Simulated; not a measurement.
All-electron atom: neutral uranium in [Rn] 5f3 7s2 7d1 (not the ground configuration).

Method: scalar-relativistic Kohn-Sham, r2SCAN, spin-polarised, spherical densities, finite nucleus; open shells are filled with parallel spins first (spin-orbit coupling, left out, can overturn this in heavy ions); meta-GGA in the generalised Kohn-Sham scheme; Fermi nuclear charge, rms radius 5.8571 fm; computed with a radial shooting solver on a logarithmic mesh with Libxc functionals.

Energy parts (Ry):
part                        energy
total                  -55929.1959
kinetic                 65687.7285
electron-nucleus      -141461.5546
Hartree                 20788.4935
exchange-correlation     -943.8632

Orbitals (lengths in bohr, moments of r in powers of bohr; <r^-3> diverges for s and p1/2; r(90%) holds 90 % of the orbital's charge):
[
 {"orbital": "1s down", "occ.": "1", "eigenvalue (Ry)": "-8529.925", "r(90%)": "0.0253", "<r^-3>": "-"},
 {"orbital": "1s up", "occ.": "1", "eigenvalue (Ry)": "-8529.925", "r(90%)": "0.0253", "<r^-3>": "-"},
 {"orbital": "2s down", "occ.": "1", "eigenvalue (Ry)": "-1597.943", "r(90%)": "0.0896", "<r^-3>": "-"},
 {"orbital": "2s up", "occ.": "1", "eigenvalue (Ry)": "-1597.942", "r(90%)": "0.0896", "<r^-3>": "-"},
 {"orbital": "2p down", "occ.": "3", "eigenvalue (Ry)": "-1328.317", "r(90%)": "0.0874", "<r^-3>": "47520"},
 {"orbital": "2p up", "occ.": "3", "eigenvalue (Ry)": "-1328.317", "r(90%)": "0.0874", "<r^-3>": "47520"},
 {"orbital": "3s up", "occ.": "1", "eigenvalue (Ry)": "-404.8332", "r(90%)": "0.217", "<r^-3>": "-"},
 {"orbital": "3s down", "occ.": "1", "eigenvalue (Ry)": "-404.8059", "r(90%)": "0.217", "<r^-3>": "-"},
 {"orbital": "3p up", "occ.": "3", "eigenvalue (Ry)": "-329.6998", "r(90%)": "0.228", "<r^-3>": "11550"},
 {"orbital": "3p down", "occ.": "3", "eigenvalue (Ry)": "-329.6715", "r(90%)": "0.228", "<r^-3>": "11550"},
 {"orbital": "3d up", "occ.": "5", "eigenvalue (Ry)": "-264.1499", "r(90%)": "0.214", "<r^-3>": "1280"},
 {"orbital": "3d down", "occ.": "5", "eigenvalue (Ry)": "-264.1287", "r(90%)": "0.214", "<r^-3>": "1280"},
 {"orbital": "4s up", "occ.": "1", "eigenvalue (Ry)": "-104.0592", "r(90%)": "0.457", "<r^-3>": "-"},
 {"orbital": "4s down", "occ.": "1", "eigenvalue (Ry)": "-104.0455", "r(90%)": "0.458", "<r^-3>": "-"},
 {"orbital": "4p up", "occ.": "3", "eigenvalue (Ry)": "-79.42129", "r(90%)": "0.497", "<r^-3>": "3035"},
 {"orbital": "4p down", "occ.": "3", "eigenvalue (Ry)": "-79.41199", "r(90%)": "0.497", "<r^-3>": "3033"},
 {"orbital": "4d up", "occ.": "5", "eigenvalue (Ry)": "-54.43208", "r(90%)": "0.529", "<r^-3>": "306.9"},
 {"orbital": "4d down", "occ.": "5", "eigenvalue (Ry)": "-54.42094", "r(90%)": "0.529", "<r^-3>": "306.8"},
 {"orbital": "4f up", "occ.": "7", "eigenvalue (Ry)": "-27.99318", "r(90%)": "0.550", "<r^-3>": "68.34"},
 {"orbital": "4f down", "occ.": "7", "eigenvalue (Ry)": "-27.96999", "r(90%)": "0.549", "<r^-3>": "68.32"},
 {"orbital": "5s up", "occ.": "1", "eigenvalue (Ry)": "-23.49340", "r(90%)": "0.945", "<r^-3>": "-"},
 {"orbital": "5s down", "occ.": "1", "eigenvalue (Ry)": "-23.41194", "r(90%)": "0.943", "<r^-3>": "-"},
 {"orbital": "5p up", "occ.": "3", "eigenvalue (Ry)": "-15.91999", "r(90%)": "1.07", "<r^-3>": "705.1"},
 {"orbital": "5p down", "occ.": "3", "eigenvalue (Ry)": "-15.80258", "r(90%)": "1.07", "<r^-3>": "711.0"},
 {"orbital": "5d up", "occ.": "5", "eigenvalue (Ry)": "-7.83219", "r(90%)": "1.29", "<r^-3>": "58.29"},
 {"orbital": "5d down", "occ.": "5", "eigenvalue (Ry)": "-7.67739", "r(90%)": "1.29", "<r^-3>": "58.93"},
 {"orbital": "6s up", "occ.": "1", "eigenvalue (Ry)": "-4.01330", "r(90%)": "2.09", "<r^-3>": "-"},
 {"orbital": "6s down", "occ.": "1", "eigenvalue (Ry)": "-3.86650", "r(90%)": "2.11", "<r^-3>": "-"},
 {"orbital": "6p up", "occ.": "3", "eigenvalue (Ry)": "-2.15394", "r(90%)": "2.59", "<r^-3>": "117.7"},
 {"orbital": "6p down", "occ.": "3", "eigenvalue (Ry)": "-2.04475", "r(90%)": "2.62", "<r^-3>": "113.1"},
 {"orbital": "5f up", "occ.": "3", "eigenvalue (Ry)": "-0.63813", "r(90%)": "2.33", "<r^-3>": "5.622"},
 {"orbital": "7s up", "occ.": "1", "eigenvalue (Ry)": "-0.54336", "r(90%)": "5.38", "<r^-3>": "-"},
 {"orbital": "7s down", "occ.": "1", "eigenvalue (Ry)": "-0.52367", "r(90%)": "5.50", "<r^-3>": "-"},
 {"orbital": "5f down", "occ.": "0", "eigenvalue (Ry)": "-0.47414", "r(90%)": "2.44", "<r^-3>": "5.480"},
 {"orbital": "7d up", "occ.": "1", "eigenvalue (Ry)": "-0.05136", "r(90%)": "16.6", "<r^-3>": "0.2121"}
]

The highest occupied level is 7d up at -0.699 eV. The configuration is held as typed, so some empty levels lie below it. Spin moment in Bohr magnetons: 4. The spin density at the nucleus is 10.44 e/bohr^3 (1s 0.11, 2s -0.33, 3s -9.00, 4s 11.48, 5s -41.70, 6s 35.61, 7s 14.27).

The run behind this took 0.23 s of wall time on one thread (processor not recorded).
